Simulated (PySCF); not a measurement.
Compounds:
1. SMILES C1=CC(C(F)(F)F)=C(F)C1, C₆H₄F₄
2. SMILES CN(C)/C(=C/F)CF, C₅H₉F₂N
3. `C1=NN(CC#C)N=C1C(F)(F)F`, C₆H₄F₃N₃
4. SMILES Cc1ccc(C=O)cc1C(=O)Cl, C₉H₇ClO₂
5. `Oc1ccc(F)cc1O`, C₆H₅FO₂
6. `C=C(F)C#CC(=O)O`, C₅H₃FO₂

Computational details: geometry from GFN2-xTB, shielding tensors at PBE0/pcSseg-1 (GIAO), in PySCF 2.14 (a single conformation, non-relativistic, gas phase, averaged over atoms made equivalent by symmetry, fast rotation or ring inversion).

δ = σ(ref) − σ, references computed at the same level: 1H and 13C vs TMS. Acid and N–H amide carbonyl carbons lie up to 10 ppm further downfield in solution (hydrogen bonding). Shifts are as computed. Against solution values, carbons near 30 ppm lie about +3 ppm off and those near 130 ppm about +5 ppm; carbons on Cl a further +6 ppm. Of 1211 compounds with measured shifts, 218 miss one by over three times the rms of a fit or turn the order of signals round; such compounds aren't used in these exercises. Carbons bonded to Cl come out too deshielded. OH and NH positions are gas-phase values without hydrogen bonding to other molecules.

Q: Which show a 13C signal above 185 ppm?

A: 4 (193.9: aldehyde carbonyl carbon).

Q: Which show a 13C signal between 60 and 100 ppm?

A: 2 (79.6: allylic sp3 CH2 bonded to F); 3 (83.6, 81.4: terminal alkyne carbon, alkyne carbon); 6 (90.9, 85.9: alkyne carbon).

Q: Which show a 1H signal above 9 ppm from a carbon-bound hydrogen?

A: 4 (10.21, 9.59: hydrogen on an aldehyde carbonyl carbon, hydrogen on an aromatic CH).

Q: Which give exactly 5 13C signals?

A: 6 (δ 157.7, 156.5, 119.8, 90.9, 85.9).

Time and hardware: 6 timed runs behind this (PBE0/pcSseg-1 NMR shielding; inputs of 11 to 19 atoms) took 30 s to 3 min of wall time each (median 42 s), on one thread of various Arm Neoverse and Intel Xeon processors (where recorded). Some hosts were shared, so the times are rough.
